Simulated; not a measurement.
Reactions of C₂H₆BClO (`COBCCl`).

Calculated with an electronic-structure code (gas phase, PBE0-D4/def2-TZVP geometries, no zero-point term in ΔE). CBS: MP2 limit from def2 TZ/QZ plus the TZ coupled-cluster correction, frozen cores. This one scheme is used for every species, atoms too. No spin–orbit coupling; open shells (•) take unrestricted orbitals. Spin–orbit coupling would lower the free atoms: a little for B, C, Cl, O. Bonds to Ge are less sure, by a few kJ/mol each and by 10 to 20 or more in all where they break to atoms, as the def2 sets lack core-valence functions. Scalar relativity is left out up to krypton. One conformer a species, not always the lowest. Close contacts that the SMILES don't draw, and that count in the energies: Cl···B 2.17 Å in `C[SiH2]BCCl`; Cl···B 2.18 Å in `[AlH2][BH]CCl`.

(1) Order these by ΔE at CCSD(T)/CBS, lowest first. (Best estimate.)
A. `COBCCl` + `[AlH3]` → `[AlH2][BH]CCl` + CH₃OH
B. `COBCCl` + `C=N` → `C=NBCCl` + CH₃OH
C. `COBCCl` + `O[SiH2]B(O)F` → `OBCCl` + `CO[SiH2]B(O)F`
D. `COBCCl` + NH₃ → `COBCN` + HCl
E. `COBCCl` + `N[CH2][GeH2][OH]` → `COBCN` + `[OH][GeH2][CH2]Cl`
F. `COBCCl` → B• + 2 C• + Cl• + 6 H• + O•
G. `COBCCl` + `C[SiH3]` → `C[SiH2]BCCl` + CH₃OH
H. `COBCCl` + HCl → `COBCl` + `CCl`

Largest T1 diagnostic: 0.014, for B•.

## Answers

(1) H (-0.90 eV), C (-0.17 eV), E (+0.03 eV), D (+0.26 eV), B (+0.37 eV), G (+1.68 eV), A (+1.81 eV), F (+43.36 eV).

Wall times of runs on species here (2 to 13 atoms): PBE0-D4/def2-TZVP relaxation (18 runs), 0.65 s to 3.3 min each; PBE0-D4/def2-TZVP vibrational analysis (13 runs), 1.5 s to 2.7 min each. They ran on 2 to 4 threads of various AMD EPYC, Arm Neoverse and Intel Xeon processors (where recorded). Some hosts were shared, so the times are rough. The program was a development build.
